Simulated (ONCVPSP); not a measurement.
## Transferability test, ONCV potential for Es (Z = 99)

- Element: Es (Z = 99)
- Generator: ONCVPSP 4.0.1
- Type: optimised norm-conserving Vanderbilt (ONCV)
- Functional: LDA (Perdew-Zunger)
- Relativity: scalar-relativistic
- Frozen core: [Xe] 4f14 5d10
- Valence charge: 21
- Reference configuration: 5f11 6s2 6p6 7s2
- Partial waves: 6s+7s: rc 2.05 bohr, ncon 3, nbas 8, qcut 5.7 1/bohr, 2 projectors; 6p: rc 1.60 bohr, ncon 4, nbas 7, qcut 4.5 1/bohr, 2 projectors, debl 1.9 Ha; d scattering state at 0.03 Ha: rc 1.65 bohr, ncon 4, nbas 7, qcut 5.6 1/bohr, 2 projectors, debl 2.8 Ha; 5f: rc 1.20 bohr, ncon 4, nbas 9, qcut 13.4 1/bohr, 2 projectors, debl 0.7 Ha
- Local potential: polynomial inside 1.00 bohr (lpopt 5, dvloc0 0 Ha)
- Core correction: Teter function fitted to the true core (icmod 2), fcfact 0.25

In the d channel the program set the typed energies aside and used 0.050, 2.850 Ha.

Energies are relative to the spin-unpolarised reference configuration 5f11 6s2 6p6 7s2; without spin polarisation the order of configurations can differ from experiment.

| valence configuration | charge | ΔE all-electron (eV) | error AE − PS (meV) |
| --- | --- | --- | --- |
| 5f11 6s2 6p6 7s1 | +1 | 6.936 | -5.0 |
| 5f11 6s2 6p6 7s0 | +2 | 19.682 | -13 |
| 5f10 6s2 6p6 7s0 | +3 | 46.287 | -3.5 |
| 5f11 6s2 6p6 7s0 7p2 | 0 | 7.308 | -5.5 |

Levels in the configuration 5f10 6s2 6p6 7s0:

| level | all-electron (eV) | pseudo (eV) |
| --- | --- | --- |
| 5f | -34.123 | -34.187 |
| 6s | -87.541 | -87.739 |
| 6p | -52.577 | -52.551 |

Note: ghosts flagged at negative energy: s at -299.6 eV, p at -56.9 eV; GHOST(+) flagged for d at 79.2 eV. A true bound ghost makes a file unfit for plane-wave use.

Time and hardware: the ONCVPSP run behind this took 4.6 s of wall time on one thread (processor not recorded).
